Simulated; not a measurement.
The numbers below are computed, except where a source is named.
Cf7+, configuration [Rn] 5f5. Code: a radial shooting solver on a logarithmic mesh with Libxc functionals. Model: Dirac Kohn-Sham, PBEsol, spin-unpolarised, spherical densities, finite nucleus; open shells are shared between the two j in proportion to 2j + 1; Fermi nuclear charge, rms radius 5.84 fm (estimated from 0.836 A^(1/3) + 0.57 fm).

Radial electron density D(r) = 4 pi r^2 rho(r):

```
   r/bohr * D(r) (the largest magnitude, 193, reaches the edge; | marks zero)
 0.001072 |         *
 0.001441 |             *
 0.001937 |                   *
 0.002605 |                         *
 0.003502 |                                *
 0.004708 |                                       *
  0.00633 |                                           *
 0.008511 |                                            *
  0.01144 |                                         *
  0.01538 |                                      *
  0.02068 |                                        *
  0.02781 |                                                *
  0.03739 |                                                      *
  0.05027 |                                                 *
  0.06758 |                                            *
  0.09086 |                                                  *
   0.1222 |                                                   *
   0.1642 |                                    *
   0.2208 |                                    *
   0.2969 |                                     *
   0.3992 |                    *
   0.5366 |             *
   0.7215 |           *
     0.97 |      *
    1.304 |   *
    1.753 |*
    2.357 *
     3.17 *
    4.261 *
```

D(r) has 4 maxima, at r = 0.00779, 0.0383, 0.107, 0.263 bohr, and minima at 0.0165, 0.0676, 0.190 bohr, inside which lie 2.11, 10.84, 30.28 electrons.

Run time: the run behind this took 0.18 s of wall time on one thread (processor not recorded).
